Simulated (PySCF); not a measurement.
Can point charges reproduce the dipole moment of `[C@]1(COCC1)(C#CC)F`?

Coordinates (PBE0-D3(BJ)/def2-SVP, Å) and charges (e) from the PBE0/pcSseg-1 density (PySCF):

```csv
atom,x,y,z,Mulliken,IAO,Hirshfeld,ESP-fitted
C1,3.603,0.080,-0.231,-0.2174,-0.4288,-0.0919,-0.5669
C2,2.167,-0.130,-0.179,-0.3076,-0.0230,-0.0359,+0.4244
C3,0.969,-0.310,-0.143,+0.1931,-0.1008,-0.0753,-0.8937
C4,-0.474,-0.507,-0.084,-0.1821,+0.2856,+0.1059,+1.0543
F5,-0.794,-1.750,-0.624,-0.3171,-0.3272,-0.1088,-0.3398
C6,-1.315,0.534,-0.817,-0.1964,-0.2822,-0.0834,-0.3711
C7,-2.669,0.309,-0.166,+0.1115,-0.0540,+0.0002,+0.0579
O8,-2.383,0.044,1.192,-0.5276,-0.4033,-0.1563,-0.4039
C9,-1.071,-0.443,1.327,+0.2234,-0.0631,-0.0064,-0.0152
H10,3.847,1.032,-0.726,+0.1528,+0.1710,+0.0615,+0.1775
H11,4.041,0.100,0.779,+0.1532,+0.1708,+0.0614,+0.1754
H12,4.093,-0.729,-0.795,+0.1571,+0.1747,+0.0638,+0.1911
H13,-0.928,1.540,-0.594,+0.1367,+0.1491,+0.0470,+0.1248
H14,-1.289,0.372,-1.903,+0.1452,+0.1580,+0.0508,+0.1116
H15,-3.186,-0.550,-0.632,+0.1093,+0.1300,+0.0335,+0.0474
H16,-3.332,1.185,-0.223,+0.1193,+0.1478,+0.0481,+0.0932
H17,-0.479,0.228,1.973,+0.1188,+0.1437,+0.0415,+0.0748
H18,-1.060,-1.456,1.764,+0.1277,+0.1519,+0.0441,+0.0582
```

Q: What dipole does each set of charges give (1 e·Å = 4.803 D), and what does the density give?

A: The full density gives (2.16, 1.71, -0.64) D, 2.82 D in size; dipole vectors point from the negative to the positive end.

```
    scheme    μx    μy     μz  size (D)  share of the full size (%)  angle to the full dipole (°)
  Mulliken  3.13  3.18  -0.05      4.47                         158                            14
       IAO  2.69  2.60  -0.53      3.78                         134                             7
 Hirshfeld  1.66  0.99  -0.35      1.97                          70                             8
ESP-fitted  2.15  1.72  -0.64      2.83                         100                             0
```

Q: Which set comes closest?

A: Length of the difference vector: ESP-fitted 0.01 D, Hirshfeld 0.91 D, IAO 1.04 D, Mulliken 1.86 D. Closest: ESP-fitted. ESP charges are fitted to the potential around the molecule, whose slowest-falling term is the dipole's. The schemes that divide the density aren't constrained to reproduce the dipole.

Q: What is left for the Hirshfeld atoms' own dipoles?

A: The shares of the density sum to the whole, so what Σ q r misses lies in dipoles about the nuclei. The atomic dipoles sum to (2.16, 1.71, -0.64) − (1.66, 0.99, -0.35) = (0.50, 0.72, -0.29) D, 0.91 D in size.

Q: With the origin at the mean of the coordinates, (-0.014, -0.025, -0.005) Å, which are the largest single terms, by size, of the Mulliken dipole along the direction of the full one?

A: O8 +5.16, C1 -3.00, H10 +2.75, C2 -2.43, F5 +2.28 D; all 18 atoms together +4.33 D. The single terms depend on the origin, their sum doesn't.

Q: Give the size of the full dipole in other units.

A: 2.82 D = 1.111 au = 0.588 e·Å = 9.42 × 10⁻³⁰ C·m.

The structure is a single PBE0-D3(BJ)/def2-SVP conformer in the gas phase; no vibrational or solvent corrections.

These values come from a run that also computed NMR shieldings. Time: 46 s wall. Hardware: an x86-64 server with one thread, no GPU, on a shared host.
